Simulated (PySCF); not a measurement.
Job file and geometry (Å, from GFN2-xTB) of an NMR shielding run on SMILES Cl[Si@@](Br)(CBr)C1CC1, C4H7Br2ClSi, PySCF 2.14.0, density-fitted response routines, GIAO PBE0/pcSseg-1 NMR shielding, non-relativistic, gas phase; density fitting, a coarse starting grid and PySCF grid level 2 are the driver's defaults:

```
$ OMP_NUM_THREADS=1 python probes_run.py task.json out

{"job": {"kind": "nmr", "xc": "PBE0", "basis": "pcSseg-1"}, "charge": 0, "multiplicity": 1}
Cl     0.426328    -2.482842     0.459601
Si     0.859708    -0.505207     0.568004
Br     1.590277    -0.019512     2.613764
C      2.319642    -0.180306    -0.622347
Br     2.521186     1.732717    -0.982323
C     -0.628711     0.571954     0.188661
C     -2.001757     0.160880     0.655357
C     -1.673432     0.108232    -0.794976
H      3.269853    -0.512105    -0.208859
H      2.174273    -0.655955    -1.589048
H     -0.440027     1.639758     0.194441
H     -2.660986     0.937085     1.012203
H     -2.104280    -0.771651     1.190242
H     -2.103852     0.847114    -1.453394
H     -1.552636    -0.862171    -1.253238
```

**Question.** What does the program print?

**Answer.** 
```
coarse grid: 65416 points
cycle   1  E = -6053.0212983789  dE = -1.463e+00  |g| = 1.028e+00  |ddm| = 3.844e+00
cycle   2  E = -6053.0187269249  dE =  2.571e-03  |g| = 6.332e-01  |ddm| = 9.247e-01
cycle   3  E = -6053.0697443460  dE = -5.102e-02  |g| = 2.121e-01  |ddm| = 7.241e-01
cycle   4  E = -6053.0808019711  dE = -1.106e-02  |g| = 5.143e-02  |ddm| = 2.531e-01
cycle   5  E = -6053.0812510492  dE = -4.491e-04  |g| = 1.397e-02  |ddm| = 5.478e-02
cycle   6  E = -6053.0813023979  dE = -5.135e-05  |g| = 2.447e-03  |ddm| = 1.611e-02
cycle   7  E = -6053.0813037860  dE = -1.388e-06  |g| = 6.793e-04  |ddm| = 2.662e-03
final grid: 132256 points
cycle   8  E = -6053.0813146195  dE = -3.759e-08  |g| = 7.302e-04  |ddm| = 2.154e-03
cycle   9  E = -6053.0813145848  dE =  3.480e-08  |g| = 8.359e-04  |ddm| = 1.494e-03
cycle  10  E = -6053.0813147277  dE = -1.429e-07  |g| = 8.075e-05  |ddm| = 7.579e-04
cycle  11  E = -6053.0813147291  dE = -1.440e-09  |g| = 1.183e-05  |ddm| = 8.773e-05
cycle  12  E = -6053.0813147291  dE = -4.911e-11  |g| = 4.119e-06  |ddm| = 1.525e-05
converged SCF energy = -6053.0813147291

GIAO shielding tensors (ppm)
atom      isotropic    diamagn.    paramagn.     s11        s22        s33       span
  0 Cl     902.414    1148.466    -246.052    806.965    905.571    994.705    187.740
  1 Si     307.295     875.470    -568.175    287.580    295.902    338.402     50.822
  2 Br    2503.748    3124.689    -620.941   2295.046   2370.564   2845.635    550.589
  3 C      152.546     251.726     -99.179    131.795    151.968    173.877     42.082
  4 Br    2435.769    3122.111    -686.343   2105.531   2156.902   3044.873    939.342
  5 C      182.908     253.698     -70.790    148.849    177.968    221.907     73.058
  6 C      183.796     253.162     -69.366    157.551    180.370    213.466     55.915
  7 C      182.047     251.086     -69.039    156.090    179.015    211.035     54.945
  8 H       28.617      27.885       0.732     22.564     28.050     35.238     12.673
  9 H       28.755      29.828      -1.073     21.639     28.686     35.942     14.303
 10 H       30.856      31.329      -0.473     22.858     29.860     39.849     16.990
 11 H       30.885      30.055       0.830     24.851     25.766     42.038     17.188
 12 H       31.120      30.969       0.151     24.451     30.197     38.712     14.261
 13 H       30.959      30.074       0.884     24.999     25.882     41.994     16.995
 14 H       31.217      31.235      -0.018     24.534     30.328     38.790     14.256
```

Relativistic effects, spin–orbit coupling among them, are left out; they matter for Br and for the light atoms bonded to it.

Size and cost of the density-fitted run: 233 basis functions, 71 s wall time on 1 thread of an Arm Neoverse V2, shared host; peak memory 1.1 GiB.
